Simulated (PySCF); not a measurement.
## Unknown compound

The spectra below were simulated for a compound C₂H₂Br₄.

$^{1}$H NMR (300 MHz, computed): δ 6.03 (s, 2H).

$^{13}$C{$^{1}$H} NMR (computed): δ 85.8 (CH).

- B3LYP/pcJ-1 (pcSseg-1 on Br) coupling constants
- shieldings: GIAO PBE0/pcSseg-1
- coordinates at the PBE0-D3(BJ)/def2-SVP level
- code: PySCF 2.14
- no solvent model, relativity neglected, averaged over atoms made equivalent by symmetry, fast rotation or ring inversion, single conformer

References, each an isolated molecule treated in the same way: TMS for $^{1}$H (31.27 ppm) and $^{13}$C (184.41 ppm).

Question: Propose a structure and justify it.

Answer: 
The formula gives 0 degrees of unsaturation. 1 carbon signal for 2 carbons: some carbons are equivalent by symmetry or fast rotation. Carbon types of the structure: 2 × CH, which accounts for all hydrogens. δC 85.8: sp3 CH bonded to 2 Br. δH 6.03: hydrogen on an sp3 CH bonded to 2 Br; its carbon carries Br, an electronegative neighbour.

The compound is SMILES BrC(Br)C(Br)Br.

The data come from this structure; uniqueness wasn't tested.

Spin–orbit coupling is missing: it shields a carbon bonded to bromine, so the measured shift of such a carbon is lower than the computed one. Shifts are as computed. Against solution values, carbons near 30 ppm lie about +2 ppm off and those near 130 ppm about +5 ppm; carbons on Br a further +13 ppm. Of 1211 compounds with measured shifts, 218 miss one by over three times the rms of a fit or turn the order of signals round; such compounds aren't used in these exercises.

Of two timed runs behind this (inputs of 8 atoms), the shorter took 51 s of wall time and the longer 98 s, on one thread (processor not recorded). For example: PBE0/pcSseg-1 NMR shielding, 51 s.
